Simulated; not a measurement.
`CBC(C)=S` + `BS[SiH2][SiH2]C` → `BS[SiH2]BC` + `C[SiH2]C(C)=S`  (redistribution)

Program: an electronic-structure code. Geometries: PBE0-D4/def2-TZVP. ΔE: electronic, gas phase. CBS: MP2 limit from def2 TZ/QZ plus the TZ coupled-cluster correction, frozen cores. Functionals use def2-TZVPP. B3LYP here is the variant with VWN-RPA as its local correlation; programs differ in this. Each species was taken in one conformer, which may not be the lowest. Close contacts that the SMILES don't draw, and that count in the energies: S···B 2.24 Å in `CBC(C)=S`.

`CBC(C)=S`:

```xyz
12

C     1.336    0.857    1.044
B    -0.187    0.675    0.693
C    -0.660   -0.021   -0.591
C    -0.906   -1.367   -1.124
S    -0.817    1.427   -1.324
H     1.600    0.127    1.820
H     2.010    0.702    0.199
H     1.537    1.842    1.473
H    -1.036    0.945    1.499
H    -1.248   -1.359   -2.160
H    -1.643   -1.871   -0.490
H     0.013   -1.957   -1.039
```

`BS[SiH2][SiH2]C`:

Z-matrix (Å, degrees):
```
Si
S 1 2.170
Si 1 2.339 2 109.0
H 1 1.489 2 105.3 3 119.4
H 1 1.486 2 108.9 3 -124.3
B 2 1.773 1 100.6 3 68.9
C 3 1.874 1 109.9 2 54.8
H 3 1.491 1 109.2 2 176.7
H 3 1.489 1 108.0 2 -66.1
H 6 1.193 2 116.8 1 -179.9
H 6 1.194 2 121.5 1 0.3
H 7 1.092 3 110.9 1 62.1
H 7 1.092 3 110.4 1 -57.8
H 7 1.092 3 110.7 1 -177.8
```

`BS[SiH2]BC`:

Cartesian coordinates in Å:
```
B -2.002 -1.298 0.321
S -2.265 0.451 0.419
Si -0.297 1.133 1.064
B 0.738 0.902 -0.642
C 1.645 -0.316 -0.950
H -2.929 -1.960 -0.032
H -0.952 -1.792 0.602
H -0.490 2.540 1.507
H 0.123 0.315 2.232
H 0.598 1.758 -1.472
H 1.668 -0.608 -2.002
H 2.658 0.067 -0.730
H 1.506 -1.193 -0.317
```

`C[SiH2]C(C)=S`:

Cartesian coordinates in Å:
```
C -1.921 -0.652 -0.979
Si -0.442 0.415 -0.626
C 0.674 -0.306 0.728
C 1.899 0.463 1.093
S 0.276 -1.707 1.437
H -1.609 -1.645 -1.309
H -2.530 -0.775 -0.083
H -2.535 -0.200 -1.762
H 0.409 0.593 -1.837
H -0.845 1.777 -0.170
H 2.531 0.599 0.208
H 2.471 -0.033 1.878
H 1.621 1.471 1.422
```

| level | ΔE (kJ/mol) |
| --- | --- |
| PBE0-D4 | 64.5 |
| B3LYP-D4 | 53.2 |
| PBE | 70.0 |
| PBE0 | 64.6 |

Problem. What does CCSD(T)/CBS give? (Best estimate.)

Solution. Computed: +48.5 kJ/mol. The listed levels differ from it by 16.0, 4.7, 21.5, 16.1 kJ/mol.

Largest T1 diagnostic among the species: 0.018.

From PBE to PBE0 (25 % exact exchange), in def2-TZVPP and without D4, ΔE moves by −5.5 kJ/mol. In def2-TZVPP, CCSD(T) changes the Hartree–Fock value by +17.0 kJ/mol (the triples alone add +4.5 kJ/mol) and MP2 changes it by +20.2 kJ/mol.

CCSD(T)/CBS has its own doubt, a few kJ/mol and more with outer-core shells, so smaller differences from it don't rank the levels.

Wall-clock times of runs on species here (12 to 14 atoms): PBE0-D4/def2-TZVPP single point (4 runs), 2.1 to 6.5 s each; B3LYP-D4/def2-TZVPP single point (4 runs), 3.4 to 11 s each; PBE0-D4/def2-TZVP relaxation (4 runs), 22 s to 2 min each; PBE0-D4/def2-TZVP vibrational analysis, 3.2 min; CCSD(T)/def2-TZVPP single point (4 runs), 2.4 to 5.5 min each. They ran on 4 threads of various AMD EPYC and Arm Neoverse processors (where recorded). Some hosts were shared with other jobs. The program was a development build.
